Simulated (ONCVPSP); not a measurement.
## Nd: ONCV pseudisation with PBE, fully relativistic reference atom.

ONCVPSP 4.0.1 was run on this input:

```
# ATOM AND REFERENCE CONFIGURATION
# atsym  z   nc   nv     iexc    psfile
  Nd 60.00    8    5        4      upf
#
#   n    l    f
    1    0    2.00
    2    0    2.00
    2    1    6.00
    3    0    2.00
    3    1    6.00
    3    2   10.00
    4    0    2.00
    4    1    6.00
    4    2   10.00
    4    3    4.00
    5    0    2.00
    5    1    6.00
    6    0    1.00
#
# PSEUDOPOTENTIAL AND OPTIMIZATION
# lmax
    3
#
#   l,   rc,      ep,       ncon, nbas, qcut
    0    2.80    0.00    4    8    5.10
    1    2.35    0.00    4    7    5.90
    2    0.70    0.00    3    6   12.80
    3    1.40    0.00    4    9   12.80
#
# LOCAL POTENTIAL
# lloc, lpopt,  rc(5),   dvloc0
    4    5    0.55    0.00
#
# VANDERBILT-KLEINMAN-BYLANDER PROJECTORs
# l, nproj, debl
    0    3    0.50
    1    1    3.00
    2    2    1.80
    3    2    1.40
#
# MODEL CORE CHARGE
# icmod, fcfact, rcfact
    0    0.00    0.00
#
# LOG DERIVATIVE ANALYSIS
# epsh1, epsh2, depsh
   -6.00    5.00    0.04
#
# OUTPUT GRID
# rlmax, drl
    6.00    0.01
#
# TEST CONFIGURATIONS
# ncnf
    4
# nvcnf
#   n    l    f
    5
    4    2   10.00
    4    3    4.00
    5    0    2.00
    5    1    6.00
    6    0    2.00
#
    5
    4    2   10.00
    4    3    4.00
    5    0    2.00
    5    1    6.00
    6    0    0.00
#
    5
    4    2   10.00
    4    3    3.00
    5    0    2.00
    5    1    6.00
    6    0    0.00
#
    5
    4    2   10.00
    4    3    4.00
    5    0    2.00
    5    1    5.00
    6    0    2.00
#
```

Command:

```bash
oncvpspr.x < Nd.dat > Nd.out
```

The program printed (shortened: citation, most of the input echo, consistency checks and plot data are left out):

```
ONCVPSP  (Optimized Norm-Conservinng Vanderbilt PSeudopotential)
relativistic version 4.0.1

#   n    l    f        energy (Ha)
    1    0    2.00    -1.5937907D+03
    2    0    2.00    -2.5784903D+02
    2    1    6.00    -2.2482374D+02    -2.4393645D+02
    3    0    2.00    -5.6109608D+01
    3    1    6.00    -4.6356683D+01    -5.0172249D+01
    3    2   10.00    -3.5200182D+01    -3.6024900D+01
    4    0    2.00    -1.1331322D+01
    4    1    6.00    -8.2641016D+00    -9.0911556D+00
    4    2   10.00    -4.4386790D+00    -4.5847721D+00
    4    3    4.00    -2.7435675D-01    -2.8924652D-01
    5    0    2.00    -1.7040287D+00
    5    1    6.00    -9.9669808D-01    -1.1079578D+00
    6    0    1.00    -3.0119919D-01

Reference configufation results
  iterations    36
  all-electron total energy (Ha)   -9.62966205D+03

Begin loop to  construct optimized pseudo wave functions
and semi-local pseudopoentials for all angular momenta

   Wellstate for l =  0  n =  7 kap= -1
     eigenvalue =   0.1988
     asymptotic potential =   0.6988
     half-point radius =  6.5909

Calculating optimized projector #   1

 for l=   0

    Fraction of norm inside rc  0.986588
    Optimizing pswf for qcut=   5.11 a_B^-1,  ecut=  13.03 Ha
    Residual kinetic energy error=  2.84D-08 Ha

    Energy error per electron        Cutoff
         Ha          eV             Ha
         0.01000     0.27211        2.57
         0.00100     0.02721        6.60
         0.00010     0.00272        8.60
         0.00001     0.00027       10.24

Calculating optimized projector #   2

 for l=   0

    Fraction of norm inside rc  0.161102
    Optimizing pswf for qcut=   5.11 a_B^-1,  ecut=  13.03 Ha
    Residual kinetic energy error=  2.43D-07 Ha

    Energy error per electron        Cutoff
         Ha          eV             Ha
         0.01000     0.27211        2.21
         0.00100     0.02721        6.69
         0.00010     0.00272        9.02
         0.00001     0.00027       10.76

Calculating optimized projector #   3

 for l=   0

    Fraction of norm inside rc  0.169146
    Optimizing pswf for qcut=   5.11 a_B^-1,  ecut=  13.03 Ha
    Residual kinetic energy error=  5.81D-07 Ha

    Energy error per electron        Cutoff
         Ha          eV             Ha
         0.01000     0.27211        2.81
         0.00100     0.02721        7.53
         0.00010     0.00272        9.76
         0.00001     0.00027       11.30

Calculating optimized projector #   1

 for l=   1

    Fraction of norm inside rc  0.843877
    Optimizing pswf for qcut=   5.90 a_B^-1,  ecut=  17.38 Ha
    Residual kinetic energy error=  4.88D-07 Ha

    Energy error per electron        Cutoff
         Ha          eV             Ha
         0.01000     0.27211        4.11
         0.00100     0.02721       10.22
         0.00010     0.00272       13.02
         0.00001     0.00027       15.14

Calculating optimized projector #   1

 for l=   1

    Fraction of norm inside rc  0.879753
    Optimizing pswf for qcut=   5.90 a_B^-1,  ecut=  17.38 Ha
    Residual kinetic energy error=  4.11D-07 Ha

    Energy error per electron        Cutoff
         Ha          eV             Ha
         0.01000     0.27211        4.45
         0.00100     0.02721        8.86
         0.00010     0.00272       12.68
         0.00001     0.00027       14.86

WARNING wellstate: negative energy specified for n= 5 l=  2
WARNING scattering state with energy  0.25000000
WARNING will be used for the first projector

   Wellstate for l =  2  n =  6 kap= -3
     eigenvalue =   0.2500
     asymptotic potential =   0.7500
     half-point radius =  6.0916

Calculating optimized projector #   1

 for l=   2

    Fraction of norm inside rc  0.524321
    Optimizing pswf for qcut=  12.82 a_B^-1,  ecut=  82.19 Ha
    Residual kinetic energy error=  1.63D-03 Ha

    Energy error per electron        Cutoff
         Ha          eV             Ha
         0.01000     0.27211       69.87
         0.00100     0.02721       86.12
         0.00010     0.00272      231.27
         0.00001     0.00027      370.33

Calculating optimized projector #   2

 for l=   2

    Fraction of norm inside rc  0.013009
    Optimizing pswf for qcut=  12.82 a_B^-1,  ecut=  82.19 Ha
    Residual kinetic energy error=  1.57D-04 Ha

    Energy error per electron        Cutoff
         Ha          eV             Ha
         0.01000     0.27211       48.60
         0.00100     0.02721       67.92
         0.00010     0.00272       85.18
         0.00001     0.00027      138.39

   Wellstate for l =  2  n =  6 kap=  2
     eigenvalue =  -2.7848

Calculating optimized projector #   1

 for l=   2

    Fraction of norm inside rc  0.540014
    Optimizing pswf for qcut=  12.82 a_B^-1,  ecut=  82.19 Ha
    Residual kinetic energy error=  2.17D-03 Ha

    Energy error per electron        Cutoff
         Ha          eV             Ha
         0.01000     0.27211       71.63
         0.00100     0.02721       89.54
         0.00010     0.00272      242.42
         0.00001     0.00027      386.89

Calculating optimized projector #   2

 for l=   2

    Fraction of norm inside rc  0.012888
    Optimizing pswf for qcut=  12.82 a_B^-1,  ecut=  82.19 Ha
    Residual kinetic energy error=  1.87D-04 Ha

    Energy error per electron        Cutoff
         Ha          eV             Ha
         0.01000     0.27211       49.80
         0.00100     0.02721       69.42
         0.00010     0.00272       86.38
         0.00001     0.00027      136.27

   Wellstate for l =  3  n =  5 kap= -4
     eigenvalue =   1.1256
     asymptotic potential =   1.6256
     half-point radius =  2.7238

Calculating optimized projector #   1

 for l=   3

    Fraction of norm inside rc  0.757630
    Optimizing pswf for qcut=  12.81 a_B^-1,  ecut=  82.07 Ha
    Residual kinetic energy error=  7.93D-06 Ha

    Energy error per electron        Cutoff
         Ha          eV             Ha
         0.01000     0.27211       57.43
         0.00100     0.02721       66.21
         0.00010     0.00272       72.92
         0.00001     0.00027       81.29

Calculating optimized projector #   2

 for l=   3

    Fraction of norm inside rc  0.128240
    Optimizing pswf for qcut=  12.81 a_B^-1,  ecut=  82.07 Ha
    Residual kinetic energy error=  4.76D-06 Ha

    Energy error per electron        Cutoff
         Ha          eV             Ha
         0.01000     0.27211       56.58
         0.00100     0.02721       66.62
         0.00010     0.00272       73.96
         0.00001     0.00027       80.34

   Wellstate for l =  3  n =  5 kap=  3
     eigenvalue =   1.1108

Calculating optimized projector #   1

 for l=   3

    Fraction of norm inside rc  0.766819
    Optimizing pswf for qcut=  12.81 a_B^-1,  ecut=  82.07 Ha
    Residual kinetic energy error=  6.36D-06 Ha

    Energy error per electron        Cutoff
         Ha          eV             Ha
         0.01000     0.27211       57.73
         0.00100     0.02721       66.50
         0.00010     0.00272       73.28
         0.00001     0.00027       80.89

Calculating optimized projector #   2

 for l=   3

    Fraction of norm inside rc  0.126830
    Optimizing pswf for qcut=  12.81 a_B^-1,  ecut=  82.07 Ha
    Residual kinetic energy error=  5.11D-06 Ha

    Energy error per electron        Cutoff
         Ha          eV             Ha
         0.01000     0.27211       56.73
         0.00100     0.02721       66.75
         0.00010     0.00272       74.09
         0.00001     0.00027       80.57

Construct Vanderbilt / Kleinmman-Bylander projectors

B matrix Hermiticity error, ll=  0  kap= -1
   1   2    1.0680D-04
   1   3   -1.4712D-04
   2   3    1.6199D-05

  Orthonormal projector coefficients  3.2064E+01  2.0346E+00  5.1816E-01

B matrix Hermiticity error, ll=  2  kap= -3
   1   2   -6.9652D-04

  Orthonormal projector coefficients  1.9845E+01  4.2604E+00

B matrix Hermiticity error, ll=  2  kap=  2
   1   2   -7.2838D-04

  Orthonormal projector coefficients  1.9676E+01  4.0435E+00

B matrix Hermiticity error, ll=  3  kap= -4
   1   2    2.8594D-04

  Orthonormal projector coefficients -1.3077E+01 -6.5016E+00

B matrix Hermiticity error, ll=  3  kap=  3
   1   2    2.8998D-04

  Orthonormal projector coefficients -1.2973E+01 -6.4743E+00

 Orthonormal scalar projector coefficients, l =  1
  1.1777E+01  1.0724E-02

 Orthonormal spin-orbit projector coefficients, l =  1
 -9.8297E-01  2.5696E-01

 Orthonormal scalar projector coefficients, l =  2
  1.9769E+01  4.1680E+00  1.2778E-02  9.1960E-04

 Orthonormal spin-orbit projector coefficients, l =  2
  3.8126E-01 -3.1008E-01  1.1476E-01 -3.1718E-02

 Orthonormal scalar projector coefficients, l =  3
 -1.3032E+01 -6.4904E+00 -1.0832E-04 -1.2041E-05

 Orthonormal spin-orbit projector coefficients, l =  3
 -5.9998E-02  2.0093E-02  4.5550E-03 -2.2323E-03

Pseudoatom total energy -257.800687

Diagnostic tests using Vanderbilt-Kleinman-Bylander pseudopotentials
  relativistic with J = L +/- 1/2 projectors

   l  kap   rcore       rmatch      e in        delta e    norm test   slope test

   0  -1   2.8139847   2.8994233  -1.7040287   0.0000003   1.0001198   1.0001088
   0  -1   2.8139847   2.8994233  -0.3011992   0.0000002   1.0000172   1.0000157
   0  -1   2.8139847   2.8994233   0.1988008   0.0000015   1.0001014   1.0001014

   1  -2   2.3517021   2.4231049  -0.9966981  -0.0000017   0.9999966   1.0000043
   1   1   2.3517021   2.4231049  -1.1079578  -0.0000004   0.9999990   0.9999991

   2  -3   0.7024092   0.7237359  -4.4386790  -0.0003591   1.0003876   1.0006640
   2   2   0.7024092   0.7237359  -4.5847721   0.0004330   1.0004297   1.0002385
   2  -3   0.7024092   0.7237359   0.2500000   0.0003610   1.0009780   1.0009780
   2   2   0.7024092   0.7237359   0.2453825   0.0003805   1.0010030   1.0010030

   3  -4   1.4059050   1.4485913  -0.2743567  -0.0000045   1.0001843   1.0002079
   3   3   1.4059050   1.4485913  -0.2892465   0.0000214   1.0002135   1.0001156
   3  -4   1.4059050   1.4485913   1.1256433   0.0000147   1.0004287   1.0004287
   3   3   1.4059050   1.4485913   1.1209740   0.0000207   1.0004232   1.0004232

Diagnostic tests using Vanderbilt-Kleinman-Bylander pseudopotentials
  relativistic with scalar and spin-orbit non-local projectors

   l  kap   rcore       rmatch      e in        delta e    norm test   slope test

   0  -1   2.8139847   2.8994233  -1.7040287   0.0000003   1.0001198   1.0001088
   0  -1   2.8139847   2.8994233  -0.3011992   0.0000002   1.0000172   1.0000157
   0  -1   2.8139847   2.8994233   0.1988008   0.0000015   1.0001014   1.0001014

   1  -2   2.3517021   2.4231049  -0.9966981  -0.0020962   1.0017629   0.9994402
   1   1   2.3517021   2.4231049  -1.1079578  -0.0024139   1.0019917   0.9997949

   2  -3   0.7024092   0.7237359  -4.4386790  -0.0006056   1.0003981   1.0005268
   2   2   0.7024092   0.7237359  -4.5847721   0.0001730   1.0004420   1.0001117
   2  -3   0.7024092   0.7237359   0.2500000  -0.0003685   1.0010135   1.0010135
   2   2   0.7024092   0.7237359   0.2453825  -0.0003802   1.0010397   1.0010397

   3  -4   1.4059050   1.4485913  -0.2743567   0.0000458   1.0001676   1.0002733
   3   3   1.4059050   1.4485913  -0.2892465   0.0000726   1.0001957   1.0001773
   3  -4   1.4059050   1.4485913   1.1256433   0.0001009   1.0004341   1.0004341
   3   3   1.4059050   1.4485913   1.1209740   0.0001065   1.0004292   1.0004292

Ghost test for J = L + 1/2

 Testing for bound ghosts
   n   l    E NL Schr. Eq   E Basis Diag.   E Cutoff

       0                      -33.367848     44.46  WARNING - GHOST(-)
   1   0       -1.704028       -1.704010     44.46
   2   0       -0.301199       -0.297296     44.46

       1                      -22.005525     28.17  WARNING - GHOST(-)
   2   1       -0.996700       -0.996660     28.17

   3   2       -4.439038       -4.432626    372.11

   4   3       -0.274361       -0.269775    249.70

 Testing for highly-localized positive-energy ghosts
       l    <radius>/rc     E Basis Diag.   E Cutoff

       0        0.183998        0.897625     44.46  WARNING - GHOST(+)

Ghost test for J = L - 1/2

 Testing for bound ghosts
   n   l    E NL Schr. Eq   E Basis Diag.   E Cutoff

       0                      -33.367848     44.46  WARNING - GHOST(-)
   1   0       -1.704028       -1.704010     44.46
   2   0       -0.301199       -0.297296     44.46

       1                      -20.946705     28.17  WARNING - GHOST(-)
   2   1       -1.107958       -1.107891     28.17

   3   2       -4.584339       -4.578733    372.11

   4   3       -0.289225       -0.285091    249.70

 Testing for highly-localized positive-energy ghosts
       l    <radius>/rc     E Basis Diag.   E Cutoff

       0        0.183998        0.897625     44.46  WARNING - GHOST(+)

Test configuration 0

   n   l kap    f        eae           eps        diff
   1   0  -1  2.0000-1593.79070809
   2   0  -1  2.0000 -257.84902676
   2   1  -2  4.0000 -224.82374385
   2   1   1  2.0000 -243.93645217
   3   0  -1  2.0000  -56.10960795
   3   1  -2  4.0000  -46.35668346
   3   1   1  2.0000  -50.17224887
   3   2  -3  6.0000  -35.20018214
   3   2   2  4.0000  -36.02490008
   4   0  -1  2.0000  -11.33132152
   4   1  -2  4.0000   -8.26410162
   4   1   1  2.0000   -9.09115563
   4   2  -3  6.0000   -4.43867902   -4.43903815   -3.59E-04
   4   2   2  4.0000   -4.58477212   -4.58433909    4.33E-04
   4   3  -4  2.2857   -0.27435675   -0.27436121   -4.46E-06
   4   3   3  1.7143   -0.28924652   -0.28922516    2.14E-05
   5   0  -1  2.0000   -1.70402872   -1.70402837    3.44E-07
   5   1  -2  4.0000   -0.99669808   -0.99669982   -1.74E-06
   5   1   1  2.0000   -1.10795782   -1.10795823   -4.05E-07
   6   0  -1  1.0000   -0.30119919   -0.30119896    2.26E-07

    Total energies and differences
      AE_ref= -9.62966205E+03  AE_tst= -9.62966205E+03  dif=  0.00E+00
      PS_ref= -2.57800687E+02  PS_tst= -2.57800687E+02  dif=  3.75E-12
      PSP excitation error= -3.75E-12

Test configuration 1

   n   l kap    f        eae           eps        diff
   1   0  -1  2.0000-1593.57292484
   2   0  -1  2.0000 -257.63240079
   2   1  -2  4.0000 -224.60699274
   2   1   1  2.0000 -243.71961442
   3   0  -1  2.0000  -55.89443759
   3   1  -2  4.0000  -46.14149883
   3   1   1  2.0000  -49.95700815
   3   2  -3  6.0000  -34.98485822
   3   2   2  4.0000  -35.80955247
   4   0  -1  2.0000  -11.11565932
   4   1  -2  4.0000   -8.04819180
   4   1   1  2.0000   -8.87539108
   4   2  -3  6.0000   -4.22245951   -4.22172463    7.35E-04
   4   2   2  4.0000   -4.36860242   -4.36703960    1.56E-03
   4   3  -4  2.2857   -0.05791127   -0.05730981    6.01E-04
   4   3   3  1.7143   -0.07270481   -0.07205615    6.49E-04
   5   0  -1  2.0000   -1.48489562   -1.48530323   -4.08E-04
   5   1  -2  4.0000   -0.77815738   -0.77837587   -2.18E-04
   5   1   1  2.0000   -0.88911759   -0.88934275   -2.25E-04
   6   0  -1  2.0000   -0.12869700   -0.12874017   -4.32E-05

    Total energies and differences
      AE_ref= -9.62966205E+03  AE_tst= -9.62987571E+03  dif= -2.14E-01
      PS_ref= -2.57800687E+02  PS_tst= -2.58013848E+02  dif= -2.13E-01
      PSP excitation error= -5.01E-04

Test configuration 2

   n   l kap    f        eae           eps        diff
   1   0  -1  2.0000-1594.04838964
   2   0  -1  2.0000 -258.10488105
   2   1  -2  4.0000 -225.07975249
   2   1   1  2.0000 -244.19258400
   3   0  -1  2.0000  -56.36345681
   3   1  -2  4.0000  -46.61054703
   3   1   1  2.0000  -50.42619303
   3   2  -3  6.0000  -35.45423691
   3   2   2  4.0000  -36.27898774
   4   0  -1  2.0000  -11.58565200
   4   1  -2  4.0000   -8.51871316
   4   1   1  2.0000   -9.34560107
   4   2  -3  6.0000   -4.69361808   -4.69591579   -2.30E-03
   4   2   2  4.0000   -4.83965684   -4.84122393   -1.57E-03
   4   3  -4  2.2857   -0.52866173   -0.52965697   -9.95E-04
   4   3   3  1.7143   -0.54368189   -0.54468124   -9.99E-04
   5   0  -1  2.0000   -1.96104638   -1.96072814    3.18E-04
   5   1  -2  4.0000   -1.25118276   -1.25088684    2.96E-04
   5   1   1  2.0000   -1.36341630   -1.36313242    2.84E-04
   6   0  -1  0.0000   -0.49198852   -0.49198852    0.00E+00

    Total energies and differences
      AE_ref= -9.62966205E+03  AE_tst= -9.62926566E+03  dif=  3.96E-01
      PS_ref= -2.57800687E+02  PS_tst= -2.57404358E+02  dif=  3.96E-01
      PSP excitation error=  5.73E-05

Test configuration 3

   n   l kap    f        eae           eps        diff
   1   0  -1  2.0000-1594.67940324
   2   0  -1  2.0000 -258.75961003
   2   1  -2  4.0000 -225.73157034
   2   1   1  2.0000 -244.84250126
   3   0  -1  2.0000  -57.05001877
   3   1  -2  4.0000  -47.29669643
   3   1   1  2.0000  -51.11128214
   3   2  -3  6.0000  -36.13752421
   3   2   2  4.0000  -36.96178546
   4   0  -1  2.0000  -12.25203121
   4   1  -2  4.0000   -9.17714081
   4   1   1  2.0000  -10.00867021
   4   2  -3  6.0000   -5.34101345   -5.31781476    2.32E-02
   4   2   2  4.0000   -5.48876660   -5.46441349    2.44E-02
   4   3  -4  1.7143   -1.12298887   -1.09926876    2.37E-02
   4   3   3  1.2857   -1.13999939   -1.11594207    2.41E-02
   5   0  -1  2.0000   -2.47573300   -2.48459074   -8.86E-03
   5   1  -2  4.0000   -1.72733572   -1.72372860    3.61E-03
   5   1   1  2.0000   -1.85167665   -1.84861380    3.06E-03
   6   0  -1  0.0000   -0.78354582   -0.78354582    0.00E+00

    Total energies and differences
      AE_ref= -9.62966205E+03  AE_tst= -9.62844283E+03  dif=  1.22E+00
      PS_ref= -2.57800687E+02  PS_tst= -2.56590778E+02  dif=  1.21E+00
      PSP excitation error=  9.31E-03

Test configuration 4

   n   l kap    f        eae           eps        diff
   1   0  -1  2.0000-1593.98141304
   2   0  -1  2.0000 -258.03046791
   2   1  -2  4.0000 -225.00630336
   2   1   1  2.0000 -244.11971686
   3   0  -1  2.0000  -56.28112929
   3   1  -2  4.0000  -46.52831924
   3   1   1  2.0000  -50.34426728
   3   2  -3  6.0000  -35.37259814
   3   2   2  4.0000  -36.19747605
   4   0  -1  2.0000  -11.50373507
   4   1  -2  4.0000   -8.43765798
   4   1   1  2.0000   -9.26407268
   4   2  -3  6.0000   -4.61324089   -4.60796192    5.28E-03
   4   2   2  4.0000   -4.75917389   -4.75295261    6.22E-03
   4   3  -4  2.2857   -0.43915188   -0.43799384    1.16E-03
   4   3   3  1.7143   -0.45458755   -0.45338122    1.21E-03
   5   0  -1  2.0000   -1.86154471   -1.86155540   -1.07E-05
   5   1  -2  3.3333   -1.13648829   -1.13711124   -6.23E-04
   5   1   1  1.6667   -1.25352531   -1.25389487   -3.70E-04
   6   0  -1  2.0000   -0.35401295   -0.35384093    1.72E-04

    Total energies and differences
      AE_ref= -9.62966205E+03  AE_tst= -9.62888500E+03  dif=  7.77E-01
      PS_ref= -2.57800687E+02  PS_tst= -2.57023344E+02  dif=  7.77E-01
      PSP excitation error= -2.92E-04
```

Note: ghosts flagged at negative energy: s at -908.0 eV, p3/2 at -598.8 eV, p1/2 at -570.0 eV; GHOST(+) flagged for s at 24.4 eV. A true bound ghost makes a file unfit for plane-wave use.

The run took about 8.4 s on one core of a shared server CPU.
